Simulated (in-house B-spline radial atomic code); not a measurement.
# Db V (Db4+): [Rn] 5f14 6d1

Computed with a B-spline radial code for spherical atoms: Dirac-Kohn-Sham BLYP, spherical fractional occupations, Fermi nucleus of rms radius 5.95995 fm.

Effective charges: Z_r = [3n² - l(l+1)]/(2<r>) from the radius, Z_e = n√(-2ε) from the energy, and Slater's rules. Values are occupation-weighted means over j. An effective charge above Z reflects the relativistic contraction of the inner shells.

```
shell  electrons   ε (eV)  <r> (bohr)     Z_r     Z_e  Slater
   1s          2  -161130     0.01106  135.59  108.82  104.70
   2s          2   -31778     0.04547  131.95   96.66  100.85
   2p          6   -25810     0.04403  113.55   87.11  100.85
   3s          2  -8377.5      0.1195  112.99   74.44   93.75
   3p          6  -6736.8      0.1256   99.53   66.76   93.75
   3d         10  -5248.8      0.1173   89.53   58.92   83.85
   4s          2  -2324.6       0.257   93.39   52.28   77.25
   4p          6  -1782.3      0.2802   82.09   45.78   77.25
   4d         10  -1236.5      0.2929   71.69   38.13   65.85
   4f         14   -756.6      0.2812   64.02   29.83   54.45
   5s          2  -586.68      0.5161   72.66   32.83   47.35
   5p          6  -407.03       0.584   62.50   27.35   47.35
   5d         10  -219.55      0.6762   51.02   20.09   33.85
   6s          2  -122.49        1.11   48.66   18.00   15.35
   6p          6  -78.331       1.372   38.64   14.40   15.35
   5f         14  -62.357      0.8963   35.14   10.70   22.45
   6d          1  -38.056       1.975   25.83   10.03    5.00
```

The least bound orbital is 6d5/2 at -37.31 eV, and it is also the most diffuse (<r> = 2.011 bohr).

Spin-orbit splittings of the orbital energies (j = l + 1/2 above j = l - 1/2 when positive): 2p 7573 eV, 3p 1804 eV, 3d 332 eV, 4p 500.2 eV, 4d 85.91 eV, 4f 24.54 eV, 5p 135.4 eV, 5d 19.72 eV, 6p 23.35 eV, 5f 3.36 eV, 6d 1.855 eV.

For the 1s electron the small component carries 17.5 % of the norm, the zero-frequency Breit interaction raises the level by 823.4 eV, self-energy by 617 eV, and vacuum polarisation lowers it by 191.3 eV.

Time and hardware: the run behind this took 3.9 s on one thread (processor not recorded).
